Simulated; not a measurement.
All-electron atom: Ta+ in [Xe] 4f14 5d3 6s1 (the NIST ground configuration). Calculated with a radial shooting solver on a logarithmic mesh with Libxc functionals: scalar-relativistic Kohn-Sham, r2SCAN, spin-polarised, spherical densities, finite nucleus; open shells are filled with parallel spins first (spin-orbit coupling, left out, can overturn this in heavy ions); meta-GGA in the generalised Kohn-Sham scheme; Fermi nuclear charge, rms radius 5.3507 fm.

Local quantities along the radius. ELF = 1/(1 + alpha^2) is the electron localisation function; alpha = (tau - tau_W)/tau_unif compares the Pauli kinetic energy density with that of the uniform gas (summed over spins). tau is taken from the large components.

r (bohr),ELF,alpha
0.001497,0.999,0.02567
0.002045,0.999,0.02890
0.002794,0.999,0.03434
0.003817,0.998,0.04371
0.005215,0.996,0.06080
0.007124,0.991,0.09471
0.009733,0.972,0.1696
0.01319,0.893,0.3454
0.01802,0.626,0.7729
0.02462,0.350,1.363
0.03363,0.411,1.197
0.04595,0.676,0.6921
0.06277,0.724,0.6172
0.08575,0.447,1.112
0.1172,0.395,1.237
0.16,0.699,0.6560
0.2169,0.597,0.8214
0.2963,0.262,1.678
0.4048,0.649,0.7354
0.5531,0.659,0.7191
0.7556,0.369,1.308
1.032,0.456,1.093
1.41,0.580,0.8510
1.927,0.389,1.252
2.632,0.376,1.290
3.567,0.402,1.220
4.873,0.171,2.203
6.657,0.011,9.394
9.095,0.000,109.6

On this mesh the ELF has minima near r = 0.029, 0.100, 0.30, 0.88, 2.2 bohr, which separate the shells, and maxima near 0.053 (0.74), 0.19 (0.72), 0.48 (0.71), 1.4 (0.58), 3.1 (0.41).

The run behind this took 0.3 s on one thread (processor not recorded).
